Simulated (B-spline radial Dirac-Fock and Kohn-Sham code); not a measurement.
Magnetic form factor of the 4f shell of Np³⁴⁺

System: neptunium as Np³⁴⁺, configuration [Kr] 4d10 4f13.

Level of theory: Dirac-Fock orbitals of the configuration average with a finite nucleus; a radial finite-basis atomic code. ⟨j_K⟩ is the integral of the 4f radial density with the spherical Bessel function j_K(4πsr), s = sin θ/λ.

Hund's rules give S = 1/2, L = 3, J = 7/2 for 4f13, so g = 1.143, and the dipole approximation is F = ⟨j0⟩ + C₂⟨j2⟩ with C₂ = (2 − g)/g = 0.750.

| s (Å⁻¹) | ⟨j0⟩ | ⟨j2⟩ | ⟨j4⟩ | ⟨j6⟩ | F (dipole) |
| --- | --- | --- | --- | --- | --- |
| 0 | 1.0000 | 0.0000 | 0.0000 | 0.0000 | 1.0000 |
| 0.1 | 0.9909 | 0.0036 | 0.0000 | 0.0000 | 0.9936 |
| 0.11 | 0.9890 | 0.0044 | 0.0000 | 0.0000 | 0.9923 |
| 0.13 | 0.9847 | 0.0061 | 0.0000 | 0.0000 | 0.9893 |
| 0.15 | 0.9797 | 0.0081 | 0.0000 | 0.0000 | 0.9857 |
| 0.18 | 0.9708 | 0.0116 | 0.0001 | 0.0000 | 0.9795 |
| 0.2 | 0.9641 | 0.0142 | 0.0001 | 0.0000 | 0.9748 |
| 0.23 | 0.9528 | 0.0187 | 0.0001 | 0.0000 | 0.9668 |
| 0.27 | 0.9356 | 0.0254 | 0.0003 | 0.0000 | 0.9546 |
| 0.31 | 0.9159 | 0.0330 | 0.0005 | 0.0000 | 0.9407 |
| 0.36 | 0.8883 | 0.0436 | 0.0008 | 0.0000 | 0.9210 |
| 0.42 | 0.8511 | 0.0575 | 0.0015 | 0.0000 | 0.8942 |
| 0.48 | 0.8100 | 0.0726 | 0.0024 | 0.0001 | 0.8645 |
| 0.56 | 0.7505 | 0.0938 | 0.0043 | 0.0001 | 0.8209 |
| 0.65 | 0.6790 | 0.1181 | 0.0073 | 0.0003 | 0.7676 |
| 0.75 | 0.5967 | 0.1442 | 0.0119 | 0.0006 | 0.7048 |
| 0.86 | 0.5059 | 0.1704 | 0.0185 | 0.0013 | 0.6337 |
| 1 | 0.3955 | 0.1974 | 0.0293 | 0.0027 | 0.5436 |
| 1.15 | 0.2889 | 0.2169 | 0.0429 | 0.0053 | 0.4516 |
| 1.33 | 0.1821 | 0.2265 | 0.0606 | 0.0099 | 0.3520 |
| 1.54 | 0.0889 | 0.2207 | 0.0807 | 0.0175 | 0.2545 |

Radial moments of the shell: ⟨r²⟩ = 0.1239, ⟨r⁴⟩ = 0.02547, ⟨r⁶⟩ = 0.007891 in powers of bohr.

Values without a named source are computed, but for edge energies of neutral atoms, which are taken from tables.
